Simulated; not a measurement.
One start relaxed at several levels (unnamed code in def2-TZVP with def2 ECPs; PBE unrestricted, r2SCAN unrestricted, B3LYP (VWN5) unrestricted, PBE0 unrestricted): [Zr(OH)3]+, multiplicity 1.

```xyz
7

Zr     0.0029    -0.0504     0.0704
O      1.7233    -0.2195    -0.5528
H      2.5699    -0.2667    -0.9476
O     -0.5608    -0.8231     1.5991
H     -0.9885    -1.2069     2.3976
O     -1.1766     1.0005    -0.9604
H     -1.5701     1.5661    -1.6063
```
Charge +1, spin multiplicity 1.

The start has about Cs symmetry, which a relaxation tends to keep; saddle points are then followed down their imaginary modes, and whether a run stops on one can hang on numerical noise. Bonds are judged by distance (1.2 times the sum of covalent radii, 1.32 for bridging hydrogen, 1.5 where pieces are held stiffly; atoms across a flat four-ring of two O, N, S or halogen bridges, and doubly bridged s-block atoms, are not joined).

```tsv
level	first stationary point	lowering from it (kcal/mol)	final structure	point group	O–Zr bonds (Å)	O–H bonds (Å)	lowest mode (cm⁻¹)	rough cost (core-s, shared machine)
PBE	minimum	0.0	same bonds, pyramidal, angles summing to 332°	C3v	1.882	0.971	134	200
r2SCAN	minimum	0.0	same bonds, pyramidal, angles summing to 333°	C3v	1.874	0.962	135	300
B3LYP (VWN5)	minimum	0.0	same bonds, pyramidal, angles summing to 338°	C3v	1.882	0.963	121	300
PBE0	first-order saddle, 96i cm⁻¹	2.1	?	C3v	?	?	?	600
```

Task: Estimate the withheld PBE0 entries.

Result: 
- PBE0, final structure: same bonds, pyramidal, angles summing to 337°
- PBE0, O–Zr bonds (Å): 1.868
- PBE0, O–H bonds (Å): 0.960
- PBE0, lowest mode (cm⁻¹): 125

No other multiplicity that converged ends lower. At the end point <S²> = 0.00. Spin–orbit coupling is left out, which matters for heavy atoms.
